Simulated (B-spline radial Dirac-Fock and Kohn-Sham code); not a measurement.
**Hs⁵⁺: photoemission with 12000 eV photons**

System: Hs⁵⁺, configuration [Rn] 5f14 6d3 (predicted ground configuration).

Input of the calculation (task.json; shells as n, l, electrons):

```json
{"items": [{
  "Z": 108,
  "q": 5,
  "cfg": [[1, 0, 2], [2, 0, 2], [2, 1, 6], [3, 0, 2], [3, 1, 6], [3, 2, 10], [4, 0, 2], [4, 1, 6], [4, 2, 10], [4, 3, 14], [5, 0, 2], [5, 1, 6], [5, 2, 10], [5, 3, 14], [6, 0, 2], [6, 1, 6], [6, 2, 3]],
  "A": 269,
  "rrms": 5.9666,
  "do": ["binding", "quiet", "photo"],
  "hv": [54.3, 158.0, 200, 280.0, 600, 787.0, 1253.6, 1680.0, 2270.0, 2690.0, 6000, 8047.8, 9251.7, 12000, 27200.0, 59318.2]
}]}
```

Command: `python xray_run.py task.json out`

Calculated with a radial finite-basis atomic code, using a relativistic central-field model (Hartree-Slater potential of the initial state, Latter tail, multipole expansion of the photon field, Dirac-Fock thresholds). The asymmetry parameter β is from the dipole term alone. Kinetic energies are from the vacuum level. Open shells are spread statistically over j, without multiplet splitting.

| subshell | electrons | binding (eV) | kinetic (eV) | σ (kb) | β |
| --- | --- | --- | --- | --- | --- |
| M1 (3s) | 2 | 9362.7 | 2637.3 | 4.15 | 1.40 |
| M2 (3p1/2) | 2 | 8871.3 | 3128.7 | 6.35 | 1.39 |
| M3 (3p3/2) | 4 | 6766.7 | 5233.3 | 15.1 | 1.48 |
| M4 (3d3/2) | 4 | 6020.7 | 5979.3 | 14.2 | 1.27 |
| M5 (3d5/2) | 6 | 5648.1 | 6351.9 | ? | ? |
| N1 (4s) | 2 | 2699.5 | 9300.5 | 1.48 | 1.52 |
| N2 (4p1/2) | 2 | 2465.1 | 9534.9 | 2.06 | 1.67 |
| N3 (4p3/2) | 4 | 1870.2 | 10129.8 | 4.19 | 1.69 |
| N4 (4d3/2) | 4 | 1508.1 | 10491.9 | 3.24 | 1.44 |
| N5 (4d5/2) | 6 | 1408.2 | 10591.8 | 3.97 | 1.30 |
| N6 (4f5/2) | 6 | 931.1 | 11068.9 | 0.814 | 0.93 |
| N7 (4f7/2) | 8 | 903.0 | 11097.0 | 0.951 | 0.87 |
| O1 (5s) | 2 | 729.0 | 11271.0 | 0.462 | 1.55 |
| O2 (5p1/2) | 2 | 626.0 | 11374.0 | 0.599 | 1.71 |
| O3 (5p3/2) | 4 | 463.9 | 11536.1 | 1.14 | 1.72 |
| O4 (5d3/2) | 4 | 312.6 | 11687.4 | 0.765 | 1.47 |
| O5 (5d5/2) | 6 | 288.8 | 11711.2 | 0.923 | 1.30 |
| O6 (5f5/2) | 6 | 111.2 | 11888.8 | 0.150 | 0.91 |
| O7 (5f7/2) | 8 | 106.8 | 11893.2 | 0.172 | 0.85 |
| P1 (6s) | 2 | 174.9 | 11825.1 | 0.108 | 1.55 |
| P2 (6p1/2) | 2 | 137.6 | 11862.4 | 0.126 | 1.71 |
| P3 (6p3/2) | 4 | 104.4 | 11895.6 | 0.216 | 1.73 |
| P4 (6d3/2) | 1.2 | 63.18 | 11936.8 | 0.0309 | 1.47 |
| P5 (6d5/2) | 1.8 | 60.72 | 11939.3 | 0.0368 | 1.30 |

**Question.** What are σ and β for M5 (3d5/2)?

**Answer.** σ = 17.4 kb, the largest of all subshells and 22 % of the total, and β = 1.27.
